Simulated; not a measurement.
# Energy profile

The step: C₂H₆AlCl ([CH3][Al]([CH3])[Cl]) + H₂O → CH₄AlClO ([CH3][Al]([OH])[Cl]) + CH₄; bonds formed: C2–H5; dative contacts that become bonds: Al1–O6; bonds broken: Al1–C2, H5–O6 (atoms numbered as in the saddle structure below).

```
13
angstrom
Al 0.3620 -0.5012 0.0944
C 0.1029 1.5721 0.3884
C -1.2895 -1.5093 0.1361
Cl 2.0458 -1.1878 1.2001
H 0.7278 0.9975 -0.8200
O 0.9883 0.0854 -1.5537
H 0.7477 2.4397 0.2110
H 0.1919 1.4078 1.4719
H -0.9263 1.8656 0.1747
H -1.1222 -2.5436 -0.1781
H -1.7104 -1.5447 1.1450
H -2.0451 -1.0777 -0.5258
H 1.9271 -0.0039 -1.7440
```

Electronic energies by CCSD(T) at an estimated basis limit (MP2 extrapolated from triple and quadruple zeta, plus CCSD(T) − MP2 in triple zeta), on PBE0-D4/def2-TZVP structures; C2H8AlClO, singlet; no counterpoise correction. Computed with an electronic-structure code (basis: def2-TZVPP and def2-QZVPP); correlated methods freeze the cores. Extrapolation: Hartree–Fock as exp(−7.88 √X), correlation as X^−2.97.

(1) Give the profile in eV, counted from the separated reactants. (An estimate is asked for; the value comes from the calculation.)

T1 diagnostic: at most 0.011.

Answers

(1) The calculation gives:
| point | eV |
| --- | --- |
| separated: C2H6AlCl (linked as [CH3][Al]([CH3])[Cl]; Al1, C2, C3, Cl4, H7, H8, H9, H10, H11, H12; singlet) + H2O (H5, O6, H13; singlet) | 0.000 |
| start structure | -0.920 |
| saddle | -0.049 |
| end structure | -1.595 |
| separated: CH4AlClO (linked as [CH3][Al]([OH])[Cl]; Al1, C3, Cl4, O6, H10, H11, H12, H13; singlet) + CH4 (C2, H5, H7, H8, H9; singlet) | -1.489 |

The step is the kind of ligand exchange by which a precursor binds to a hydroxyl group, or is hydrolysed, in atomic layer deposition of oxides.

For scale, one of the runs: CCSD(T)/def2-TZVPP, 289 basis functions, launched by `dft run in.yaml --threads 8 --pin off --events-out ev --progress --plain --max-ram 19148MiB`. Time: 2.3 min of wall clock on 8 CPU threads of an Arm Neoverse V1; the host was shared. Peak host memory: 8.8 GiB.
